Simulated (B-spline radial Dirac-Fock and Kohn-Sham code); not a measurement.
**K-line shifts caused by a second vacancy in Fm⁴⁵⁺**

System: Fm⁴⁵⁺ in the configuration [Kr] 4d10 4f9.

The computed values come from a B-spline atomic structure program: Dirac-Fock energy differences between relaxed states, corrected for Breit and QED terms. Each two-hole energy is an average over J within one jj subconfiguration, not an observable level; in light atoms, where LS coupling holds, the j-resolved values are not observed lines, and for a K spectator the Kα1 hypersatellite is nearly forbidden. Electron correlation is not included.

Lines without a spectator: Kα2 (K-L2) 115295.6 eV, Kα1 (K-L3) 121075.0 eV, Kβ3 (K-M2) 135194.5 eV, Kβ1 (K-M3) 136578.0 eV. Shifts in eV with one spectator hole (a dash: not computed, or left out as unreliable):

| spectator hole | Kα2 | Kα1 | Kβ3 | Kβ1 |
| --- | --- | --- | --- | --- |
| K (1s) | +1640.2 | +1893.7 | +2167.4 | +2229.8 |
| L2 (2p1/2) | +245.2 | +371.1 | – | +611.5 |
| L3 (2p3/2) | +117.5 | +154.1 | +341.0 | – |
| M2 (3p1/2) | – | +67.3 | +109.3 | +132.2 |
| M3 (3p3/2) | +21.80 | – | +69.8 | +76.0 |
| M4 (3d3/2) | +6.15 | +5.12 | – | – |
| M5 (3d5/2) | -0.48 | +6.51 | – | – |
